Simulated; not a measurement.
The gradient vanishes at this geometry of [ScH4]− (point group Td).

```xyz
5

Sc     0.0000     0.0000     0.0000
H      1.5587     0.0000     1.0981
H      0.0000     1.5587    -1.0981
H     -1.5587     0.0000     1.0981
H      0.0000    -1.5587    -1.0981
```
Charge -1, spin multiplicity 1.

Is this stationary point a minimum or a saddle point for PBE-D3(BJ)/def2-TZVPD, restricted? Give the evidence from the Hessian.

Minimum. Modes (cm⁻¹): 493, 493, 493, 499, 500, 1278 (the lowest ones). The finite-difference Hessian keeps the D3 coordination weights fixed.
